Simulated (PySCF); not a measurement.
PySCF input for C4H7FSi, SMILES C(=C(/F)[SiH3])/C=C, M06-2X/def2-TZVP. The structure is a stationary point at ωB97X-D3(BJ)/def2-SVP. The structure was generated by enumeration; whether it is a known compound was not checked. One conformer was computed; it need not be the lowest.

```python
import numpy as np
from pyscf import gto, scf, dft, lo
from pyscf.data import radii
from pyscf.prop.polarizability import rks as pol

mol = gto.M(
    atom='''
    C     0.51502332   -3.16732545   -0.00000000
    C    -0.17991180   -2.02306263   -0.00000000
    C     0.44500886   -0.69726513   -0.00000000
    C    -0.23194852    0.46049182   -0.00000000
    F    -1.58918159    0.43307185    0.00000000
    Si    0.50261473    2.19499918   -0.00000000
    H     1.61068183   -3.17010272    0.00000001
    H     0.01277417   -4.13884063   -0.00000000
    H    -1.27437370   -2.04458813    0.00000000
    H     1.53830335   -0.64039189   -0.00000000
    H     0.05201420    2.93519146   -1.21160922
    H     1.98558288    2.05887365   -0.00000000
    H     0.05201420    2.93519146    1.21160922
    ''',
    basis='def2-TZVP',
    charge=0,
    spin=0,
    symmetry=True,
    max_memory=1600,
    verbose=4,
)
mf = dft.RKS(mol, xc='m06-2x').density_fit(auxbasis='def2-universal-jkfit')
mf.grids.level = 4
mf.conv_tol = 1e-10
mf.max_cycle = 100
mf.kernel()
mf.analyze()

# [left out here: the lines that compute and print the populations, bond orders and multipoles]
```

It prints:

```
PySCF version 2.14.0

[INPUT] verbose = 4
[INPUT] num. atoms = 13
[INPUT] num. electrons = 54
[INPUT] charge = 0
[INPUT] spin (= nelec alpha-beta = 2S) = 0
[INPUT] symmetry True subgroup None
[INPUT] Mole.unit = angstrom
[INPUT] Symbol           X                Y                Z      unit          X                Y                Z       unit  Magmom
[INPUT]  1 C      0.515023320000  -3.167325450000   0.000000000000 AA    0.973253022564  -5.985377647865   0.000000000000 Bohr   0.0
[INPUT]  2 C     -0.179911800000  -2.023062630000   0.000000000000 AA   -0.339984028578  -3.823034303542   0.000000000000 Bohr   0.0
[INPUT]  3 C      0.445008860000  -0.697265130000   0.000000000000 AA    0.840944868405  -1.317640131909   0.000000000000 Bohr   0.0
[INPUT]  4 C     -0.231948520000   0.460491820000   0.000000000000 AA   -0.438319177798   0.870203422403   0.000000000000 Bohr   0.0
[INPUT]  5 F     -1.589181590000   0.433071850000   0.000000000000 AA   -3.003117967301   0.818387188759   0.000000000000 Bohr   0.0
[INPUT]  6 Si     0.502614730000   2.194999180000   0.000000000000 AA    0.949804185872   4.147947293845   0.000000000000 Bohr   0.0
[INPUT]  7 H      1.610681830000  -3.170102720000   0.000000010000 AA    3.043747532513  -5.990625927539   0.000000018897 Bohr   0.0
[INPUT]  8 H      0.012774170000  -4.138840630000   0.000000000000 AA    0.024139682769  -7.821275263922   0.000000000000 Bohr   0.0
[INPUT]  9 H     -1.274373700000  -2.044588130000   0.000000000000 AA   -2.408217273349  -3.863711603237   0.000000000000 Bohr   0.0
[INPUT] 10 H      1.538303350000  -0.640391890000   0.000000000000 AA    2.906972028001  -1.210165284493   0.000000000000 Bohr   0.0
[INPUT] 11 H      0.052014200000   2.935191460000  -1.211609220000 AA    0.098292592588   5.546707982562  -2.289609595798 Bohr   0.0
[INPUT] 12 H      1.985582880000   2.058873650000   0.000000000000 AA    3.752207840825   3.890707323584   0.000000000000 Bohr   0.0
[INPUT] 13 H      0.052014200000   2.935191460000   1.211609220000 AA    0.098292592588   5.546707982562   2.289609595798 Bohr   0.0

nuclear repulsion = 264.368055760391
point group symmetry = Cs
symmetry origin: [2.54426110e-17 1.04984799e-09 3.49949279e-10]
symmetry axis x: [ 1.00000000e+00 -1.48387963e-09  4.33448464e-10]
symmetry axis y: [-1.48387963e-09 -1.00000000e+00  1.52129644e-10]
symmetry axis z: [-4.33448464e-10  1.52129616e-10  1.00000000e+00]
num. orbitals of irrep A' = 161
num. orbitals of irrep A" = 73
number of shells = 96
number of NR pGTOs = 349
number of NR cGTOs = 234
basis = def2-TZVP
ecp = {}


[settings echo left out]
init E= -546.501072365726
HOMO (A") = -0.256326029891982  LUMO (A") = -0.0802106816851005  gap/eV = 4.79234
cycle= 1 E= -545.849232141831  delta_E= 0.652  |g|= 0.469  |ddm|= 2.72
HOMO (A") = -0.278215258584515  LUMO (A") = -0.0157645103276725  gap/eV = 7.14165
cycle= 2 E= -545.847848768925  delta_E= 0.00138  |g|= 0.531  |ddm|= 0.716
HOMO (A") = -0.288693812092379  LUMO (A") = -0.0144405766521327  gap/eV = 7.46281
cycle= 3 E= -545.895914732403  delta_E= -0.0481  |g|= 0.0587  |ddm|= 0.39
HOMO (A") = -0.295177105058725  LUMO (A") = -0.0172497278883625  gap/eV = 7.56279
cycle= 4 E= -545.896678462626  delta_E= -0.000764  |g|= 0.0264  |ddm|= 0.0723
HOMO (A") = -0.292300465213147  LUMO (A") = -0.0142606066343198  gap/eV = 7.56585
cycle= 5 E= -545.89683803138  delta_E= -0.00016  |g|= 0.00885  |ddm|= 0.0298
HOMO (A") = -0.292407371841277  LUMO (A") = -0.0141166468368521  gap/eV = 7.57268
cycle= 6 E= -545.896854280735  delta_E= -1.62e-05  |g|= 0.00292  |ddm|= 0.011
HOMO (A") = -0.292721537653396  LUMO (A") = -0.0143307017238428  gap/eV = 7.57540
cycle= 7 E= -545.896856361938  delta_E= -2.08e-06  |g|= 0.000569  |ddm|= 0.0025
HOMO (A") = -0.292649200078754  LUMO (A") = -0.0142289284980723  gap/eV = 7.57620
cycle= 8 E= -545.896856482159  delta_E= -1.2e-07  |g|= 0.000122  |ddm|= 0.000761
HOMO (A") = -0.29266622866786  LUMO (A") = -0.0142356992468429  gap/eV = 7.57648
cycle= 9 E= -545.89685648619  delta_E= -4.03e-09  |g|= 6.37e-05  |ddm|= 0.000176
HOMO (A") = -0.292666579835604  LUMO (A") = -0.0142337429691501  gap/eV = 7.57654
cycle= 10 E= -545.896856487166  delta_E= -9.77e-10  |g|= 2.6e-05  |ddm|= 6.03e-05
HOMO (A") = -0.292666821060797  LUMO (A") = -0.0142332369748175  gap/eV = 7.57656
cycle= 11 E= -545.89685648733  delta_E= -1.64e-10  |g|= 3.9e-06  |ddm|= 2.79e-05
HOMO (A") = -0.292666937682856  LUMO (A") = -0.0142331572334946  gap/eV = 7.57657
cycle= 12 E= -545.896856487333  delta_E= -3.18e-12  |g|= 1.87e-06  |ddm|= 7.6e-06
HOMO (A") = -0.292667108031161  LUMO (A") = -0.014233296639139  gap/eV = 7.57657
Extra cycle  E= -545.896856487333  delta_E= 2.27e-13  |g|= 1.75e-06  |ddm|= 3.72e-06
converged SCF energy = -545.896856487333
**** SCF Summaries ****
Total Energy =                        -545.896856487333253
Nuclear Repulsion Energy =             264.368055760391087
One-electron Energy =                -1275.078973048261332
[...]
pop of  2 C 3dxz          0.00014
pop of  2 C 3dx2-y2       0.00076
pop of  2 C 4dxy          0.00036
pop of  2 C 4dyz          0.00005
pop of  2 C 4dz^2         0.00007
pop of  2 C 4dxz          0.00010
pop of  2 C 4dx2-y2       0.00069
pop of  2 C 4f-3          0.00021
pop of  2 C 4f-2          0.00008
pop of  2 C 4f-1          0.00052
pop of  2 C 4f+0          0.00028
pop of  2 C 4f+1          0.00053
pop of  2 C 4f+2          0.00006
pop of  2 C 4f+3          0.00092
pop of  3 C 1s            1.99995
pop of  3 C 2s            1.02437
pop of  3 C 3s            0.00458
pop of  3 C 4s            0.00141
pop of  3 C 5s            0.00024
pop of  3 C 2px           0.70111
pop of  3 C 2py           1.17088
pop of  3 C 2pz           1.01189
pop of  3 C 3px           0.00770
pop of  3 C 3py           0.00352
pop of  3 C 3pz           0.00256
pop of  3 C 4px           0.00068
pop of  3 C 4py           0.00172
pop of  3 C 4pz           0.00021
pop of  3 C 3dxy          0.00392
pop of  3 C 3dyz          0.00038
pop of  3 C 3dz^2         0.00191
pop of  3 C 3dxz          0.00458
pop of  3 C 3dx2-y2       0.00189
pop of  3 C 4dxy          0.00039
pop of  3 C 4dyz          0.00015
pop of  3 C 4dz^2         0.00011
pop of  3 C 4dxz          0.00028
pop of  3 C 4dx2-y2       0.00075
pop of  3 C 4f-3          0.00045
pop of  3 C 4f-2          0.00004
pop of  3 C 4f-1          0.00079
pop of  3 C 4f+0          0.00048
pop of  3 C 4f+1          0.00043
pop of  3 C 4f+2          0.00011
pop of  3 C 4f+3          0.00074
pop of  4 F 1s            1.99999
pop of  4 F 2s            1.83276
pop of  4 F 3s            0.00405
pop of  4 F 4s            0.00045
pop of  4 F 5s            0.00002
pop of  4 F 2px           1.54218
pop of  4 F 2py           1.96604
pop of  4 F 2pz           1.92590
pop of  4 F 3px           0.00105
pop of  4 F 3py           0.00436
pop of  4 F 3pz           0.00216
pop of  4 F 4px           0.00025
pop of  4 F 4py           0.00033
pop of  4 F 4pz           0.00038
pop of  4 F 3dxy          0.00114
pop of  4 F 3dyz          0.00002
pop of  4 F 3dz^2         0.00104
pop of  4 F 3dxz          0.00136
pop of  4 F 3dx2-y2       0.00287
pop of  4 F 4dxy          0.00010
pop of  4 F 4dyz          0.00000
pop of  4 F 4dz^2         0.00011
pop of  4 F 4dxz          0.00009
pop of  4 F 4dx2-y2       0.00024
pop of  4 F 4f-3          0.00006
pop of  4 F 4f-2          0.00000
pop of  4 F 4f-1          0.00000
pop of  4 F 4f+0          0.00003
pop of  4 F 4f+1          0.00007
pop of  4 F 4f+2          0.00005
pop of  4 F 4f+3          0.00012
pop of  5 Si 1s           1.99999
pop of  5 Si 2s           1.99968
pop of  5 Si 3s           1.05888
pop of  5 Si 4s           0.00386
pop of  5 Si 5s           0.00022
pop of  5 Si 2px          1.99993
pop of  5 Si 2py          1.99993
pop of  5 Si 2pz          1.99994
pop of  5 Si 3px          0.80197
pop of  5 Si 3py          0.71657
pop of  5 Si 3pz          0.84752
pop of  5 Si 4px          0.01100
pop of  5 Si 4py          0.00905
pop of  5 Si 4pz          0.01040
pop of  5 Si 5px          0.00047
pop of  5 Si 5py          0.00096
pop of  5 Si 5pz          0.00029
pop of  5 Si 6px          0.00002
pop of  5 Si 6py          0.00004
pop of  5 Si 6pz          0.00002
pop of  5 Si 3dxy         0.00370
pop of  5 Si 3dyz         0.01051
pop of  5 Si 3dz^2        0.00728
pop of  5 Si 3dxz         0.00345
pop of  5 Si 3dx2-y2      0.00736
pop of  5 Si 4dxy         0.00115
pop of  5 Si 4dyz         0.00181
pop of  5 Si 4dz^2        0.00120
pop of  5 Si 4dxz         0.00048
pop of  5 Si 4dx2-y2      0.00206
pop of  5 Si 4f-3         0.00023
pop of  5 Si 4f-2         0.00035
pop of  5 Si 4f-1         0.00082
pop of  5 Si 4f+0         0.00006
pop of  5 Si 4f+1         0.00041
pop of  5 Si 4f+2         0.00030
pop of  5 Si 4f+3         0.00073
pop of  6 H 1s            0.87616
pop of  6 H 2s            0.00474
pop of  6 H 3s            0.00249
pop of  6 H 2px           0.00080
pop of  6 H 2py           0.00004
pop of  6 H 2pz           0.00015
pop of  7 H 1s            0.86596
pop of  7 H 2s            0.00513
pop of  7 H 3s            0.00261
pop of  7 H 2px           0.00020
pop of  7 H 2py           0.00063
pop of  7 H 2pz           0.00015
pop of  8 H 1s            0.86313
pop of  8 H 2s            0.00554
pop of  8 H 3s            0.00277
pop of  8 H 2px           0.00079
pop of  8 H 2py           0.00012
pop of  8 H 2pz           0.00009
pop of  9 H 1s            0.86528
pop of  9 H 2s            0.00442
pop of  9 H 3s            0.00257
pop of  9 H 2px           0.00079
pop of  9 H 2py           0.00009
pop of  9 H 2pz           0.00017
pop of  10 H 1s           1.07951
pop of  10 H 2s           0.00358
pop of  10 H 3s           0.00071
pop of  10 H 2px          0.00051
pop of  10 H 2py          0.00104
pop of  10 H 2pz          0.00297
pop of  11 H 1s           1.08217
pop of  11 H 2s           0.00295
pop of  11 H 3s           0.00058
pop of  11 H 2px          0.00427
pop of  11 H 2py          0.00006
pop of  11 H 2pz          0.00005
pop of  12 H 1s           1.07951
pop of  12 H 2s           0.00358
pop of  12 H 3s           0.00071
pop of  12 H 2px          0.00051
pop of  12 H 2py          0.00104
pop of  12 H 2pz          0.00297
 [note: PySCF takes these on meta-Lowdin orbitals]
 ** Mulliken atomic charges  **
charge of    0C =     -0.24306
charge of    1C =     -0.10331
charge of    2C =     -0.14400
charge of    3C =      0.05173
charge of    4F =     -0.28721
charge of    5Si =      0.49736
charge of    6H =      0.11563
charge of    7H =      0.12531
charge of    8H =      0.12756
charge of    9H =      0.12667
charge of   10H =     -0.08831
charge of   11H =     -0.09007
charge of   12H =     -0.08831
Dipole moment(X, Y, Z, Debye):  1.31517, -0.25125,  0.00000
Mulliken charges [-0.3107 -0.0893 -0.1435  0.0391 -0.21    0.195   0.1295  0.14    0.1529
  0.1472 -0.0142 -0.0218 -0.0142] spin [0. 0. 0. 0. 0. 0. 0. 0. 0. 0. 0. 0. 0.]
lowdin charges [-0.192  -0.1882 -0.1733 -0.3876  0.1519  0.3099  0.1256  0.1265  0.1526
  0.16   -0.0297 -0.0263 -0.0297] spin [0. 0. 0. 0. 0. 0. 0. 0. 0. 0. 0. 0. 0.]
meta_lowdin charges [-0.2431 -0.1033 -0.144   0.0517 -0.2872  0.4974  0.1156  0.1253  0.1276
  0.1267 -0.0883 -0.0901 -0.0883] spin [0. 0. 0. 0. 0. 0. 0. 0. 0. 0. 0. 0. 0.]
IAO charges [-0.2978 -0.1366 -0.1779  0.0103 -0.2929  0.6469  0.1439  0.1547  0.1581
  0.1559 -0.1204 -0.1238 -0.1204] spin [0. 0. 0. 0. 0. 0. 0. 0. 0. 0. 0. 0. 0.]
bond order C1-C2: Mayer 1.828, Wiberg (Lowdin) 2.123
bond order C1-C3: Mayer 0.005, Wiberg (Lowdin) 0.250
bond order C2-C3: Mayer 1.044, Wiberg (Lowdin) 1.275
bond order C2-C4: Mayer -0.004, Wiberg (Lowdin) 0.230
bond order C3-C4: Mayer 1.760, Wiberg (Lowdin) 1.952
bond order C3-F5: Mayer -0.031, Wiberg (Lowdin) 0.163
bond order C4-F5: Mayer 0.985, Wiberg (Lowdin) 1.668
bond order C3-Si6: Mayer 0.028, Wiberg (Lowdin) 0.234
bond order C4-Si6: Mayer 1.005, Wiberg (Lowdin) 1.095
bond order F5-Si6: Mayer 0.015, Wiberg (Lowdin) 0.104
bond order C1-H7: Mayer 0.975, Wiberg (Lowdin) 0.889
bond order C2-H7: Mayer -0.018, Wiberg (Lowdin) 0.112
bond order C1-H8: Mayer 0.974, Wiberg (Lowdin) 0.894
bond order C2-H8: Mayer -0.010, Wiberg (Lowdin) 0.116
bond order C1-H9: Mayer 0.004, Wiberg (Lowdin) 0.109
bond order C2-H9: Mayer 0.941, Wiberg (Lowdin) 0.819
bond order C3-H10: Mayer 0.918, Wiberg (Lowdin) 0.805
bond order C4-H10: Mayer 0.025, Wiberg (Lowdin) 0.119
bond order Si6-H11: Mayer 0.957, Wiberg (Lowdin) 0.951
bond order Si6-H12: Mayer 0.960, Wiberg (Lowdin) 0.944
bond order Si6-H13: Mayer 0.957, Wiberg (Lowdin) 0.951
dipole / D [ 1.3152 -0.2512  0.    ] traceless quadrupole (Buckingham) / D A [[-0.5046  0.8554  0.    ]
 [ 0.8554  5.4098 -0.    ]
 [ 0.     -0.     -4.9052]]
ESP charges [-0.5326  0.0452 -0.2856  0.1356 -0.1632  0.1182  0.2201  0.2077  0.1365
  0.1824 -0.0154 -0.0334 -0.0154]
Isotropic polarizability 82.0592884047
Polarizability anisotropy 66.3522901394
```

The calculation finished and met its thresholds.

Cost: about 6 core-minutes (a rough figure).
